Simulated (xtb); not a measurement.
xtb input (GFN2-xTB):

```bash
xtb mol.xyz --gfn 2 --sp --chrg -1 --uhf 3
```
mol.xyz:
```
1

Si     0.00000000     0.00000000     0.00000000
```

Output:

```
-----------------------------------------------------------
     |                   =====================                   |
     |                           x T B                           |
     |                   =====================                   |
     |                         S. Grimme                         |
     |          Mulliken Center for Theoretical Chemistry        |
     |                    University of Bonn                     |
      -----------------------------------------------------------

   xtb is free software: you can redistribute it and/or modify it under
   the terms of the GNU Lesser General Public License as published by
   the Free Software Foundation, either version 3 of the License, or
   (at your option) any later version.

   xtb is distributed in the hope that it will be useful,
   but WITHOUT ANY WARRANTY; without even the implied warranty of
   MERCHANTABILITY or FITNESS FOR A PARTICULAR PURPOSE.  See the
   GNU Lesser General Public License for more details.

   Cite this work as:
   * C. Bannwarth, E. Caldeweyher, S. Ehlert, A. Hansen, P. Pracht,
     J. Seibert, S. Spicher, S. Grimme, WIREs Comput. Mol. Sci., 2020, 11,
     e01493. DOI: 10.1002/wcms.1493

   for GFN2-xTB:
   * C. Bannwarth, S. Ehlert and S. Grimme., J. Chem. Theory Comput., 2019,
     15, 1652-1671. DOI: 10.1021/acs.jctc.8b01176
   for GFN1-xTB:
   * S. Grimme, C. Bannwarth, P. Shushkov, J. Chem. Theory Comput., 2017,
     13, 1989-2009. DOI: 10.1021/acs.jctc.7b00118
   for GFN0-xTB:
   * P. Pracht, E. Caldeweyher, S. Ehlert, S. Grimme, ChemRxiv, 2019, preprint.
     DOI: 10.26434/chemrxiv.8326202.v1
   for GFN-FF:
   * S. Spicher and S. Grimme, Angew. Chem. Int. Ed., 2020, 59, 15665-15673.
     DOI: 10.1002/anie.202004239

   for ALPB and GBSA implicit solvation:
   * S. Ehlert, M. Stahn, S. Spicher, S. Grimme, J. Chem. Theory Comput.,
     2021, 17, 4250-4261. DOI: 10.1021/acs.jctc.1c00471

   for ddCOSMO and CPCM-X implicit solvation:
   * M. Stahn, S. Ehlert, S. Grimme, J. Phys. Chem. A,
     2023, XX, XXXX-XXXX. DOI: 10.1021/acs.jpca.3c04382

   for DFT-D4:
   * E. Caldeweyher, C. Bannwarth and S. Grimme, J. Chem. Phys., 2017,
     147, 034112. DOI: 10.1063/1.4993215
   * E. Caldeweyher, S. Ehlert, A. Hansen, H. Neugebauer, S. Spicher,
     C. Bannwarth and S. Grimme, J. Chem. Phys., 2019, 150, 154122.
     DOI: 10.1063/1.5090222
   * E. Caldeweyher, J.-M. Mewes, S. Ehlert and S. Grimme, Phys. Chem. Chem. Phys.
     2020, 22, 8499-8512. DOI: 10.1039/D0CP00502A

   for sTDA-xTB:
   * S. Grimme and C. Bannwarth, J. Chem. Phys., 2016, 145, 054103.
     DOI: 10.1063/1.4959605

   in the mass-spec context:
   * V. Asgeirsson, C. Bauer and S. Grimme, Chem. Sci., 2017, 8, 4879.
[...]
  25     -1.5704308  0.222045E-15  0.551E-03    8.96       9.0  T
  26     -1.5704308 -0.444089E-15  0.441E-03    8.96       9.0  T
  27     -1.5704308 -0.222045E-15  0.353E-03    8.96       9.0  T
  28     -1.5704308  0.222045E-15  0.272E-03    8.96       9.0  T
  29     -1.5704308  0.222045E-15  0.200E-03    8.96       9.0  T
  30     -1.5704308  0.444089E-15  0.160E-03    8.96       9.0  T
  31     -1.5704308 -0.444089E-15  0.128E-03    8.96       9.0  T
  32     -1.5704308  0.222045E-15  0.102E-03    8.96       9.0  T
  33     -1.5704308  0.000000E+00  0.788E-04    8.96       9.0  T
  34     -1.5704308 -0.222045E-15  0.630E-04    8.96       9.0  T

   *** convergence criteria satisfied after 34 iterations ***

         #    Occupation            Energy/Eh            Energy/eV
      -------------------------------------------------------------
         1        2.0000            0.0433972               1.1809
         2        1.0000            0.1403345               3.8187
         3        1.0000            0.1403345               3.8187
         4        1.0000            0.1403345               3.8187 (HOMO)
         5                          0.4696815              12.7807 (LUMO)
         6                          0.4696815              12.7807
         7                          0.4696815              12.7807
         8                          0.4696815              12.7807
         9                          0.4696815              12.7807
      -------------------------------------------------------------
                  HL-Gap            0.3293470 Eh            8.9620 eV
             Fermi-level            0.1984369 Eh            5.3997 eV

 SCC (total)                   0 d,  0 h,  0 min,  0.004 sec
 SCC setup                      ...        0 min,  0.000 sec (  2.373%)
 Dispersion                     ...        0 min,  0.000 sec (  0.516%)
 classical contributions        ...        0 min,  0.000 sec (  0.113%)
 integral evaluation            ...        0 min,  0.000 sec (  7.155%)
 iterations                     ...        0 min,  0.004 sec ( 86.027%)
 molecular gradient             ...        0 min,  0.000 sec (  1.800%)
 printout                       ...        0 min,  0.000 sec (  1.752%)

         :::::::::::::::::::::::::::::::::::::::::::::::::::::
         ::                     SUMMARY                     ::
         :::::::::::::::::::::::::::::::::::::::::::::::::::::
         :: total energy              -1.570430806788 Eh    ::
         :: gradient norm              0.000000000000 Eh/a0 ::
         :: HOMO-LUMO gap              8.961987742712 eV    ::
         ::.................................................::
         :: SCC energy                -1.570430806788 Eh    ::
         :: -> isotropic ES            0.247457437750 Eh    ::
         :: -> anisotropic ES          0.000000000000 Eh    ::
         :: -> anisotropic XC         -0.000000000000 Eh    ::
         :: -> dispersion              0.000000000000 Eh    ::
         :: repulsion energy           0.000000000000 Eh    ::
         :: add. restraining           0.000000000000 Eh    ::
         :: total charge              -1.000000000000 e     ::
         :::::::::::::::::::::::::::::::::::::::::::::::::::::

           -------------------------------------------------
          |                Property Printout                |
           -------------------------------------------------

    * Orbital Energies and Occupations

         #    Occupation            Energy/Eh            Energy/eV
Note: The following floating-point exceptions are signalling: IEEE_DENORMAL
normal termination of xtb
      -------------------------------------------------------------
         1        2.0000            0.0433972               1.1809
         2        1.0000            0.1403345               3.8187
         3        1.0000            0.1403345               3.8187
         4        1.0000            0.1403345               3.8187 (HOMO)
         5                          0.4696815              12.7807 (LUMO)
         6                          0.4696815              12.7807
         7                          0.4696815              12.7807
         8                          0.4696815              12.7807
         9                          0.4696815              12.7807
      -------------------------------------------------------------
                  HL-Gap            0.3293470 Eh            8.9620 eV
             Fermi-level            0.1984369 Eh            5.3997 eV

     #   Z          covCN         q      C6AA      α(0)
     1  14 Si       0.000    -1.000   423.067    44.683

 Mol. C6AA /au·bohr⁶  :        423.066993
 Mol. C8AA /au·bohr⁸  :      30260.562654
 Mol. α(0) /au        :         44.683327

Wiberg/Mayer (AO) data.
largest (>0.10) Wiberg bond orders for each atom

 ---------------------------------------------------------------------------
     #   Z sym  total        # sym  WBO       # sym  WBO       # sym  WBO
 ---------------------------------------------------------------------------
     1  14 Si   0.000
 ---------------------------------------------------------------------------

molecular dipole:
                 x           y           z       tot (Debye)
 q only:        0.000       0.000       0.000
   full:       -0.000      -0.000      -0.000       0.000
molecular quadrupole (traceless):
                xx          xy          yy          xz          yz          zz
 q only:        0.000       0.000       0.000       0.000       0.000       0.000
  q+dip:        0.000       0.000       0.000       0.000       0.000       0.000
   full:       -0.000       0.000      -0.000       0.000      -0.000      -0.000

           -------------------------------------------------
          | TOTAL ENERGY               -1.570430806788 Eh   |
          | GRADIENT NORM               0.000000000000 Eh/α |
          | HOMO-LUMO GAP               8.961987742712 eV   |
           -------------------------------------------------

------------------------------------------------------------------------
------------------------------------------------------------------------
 total:
 SCF:
```
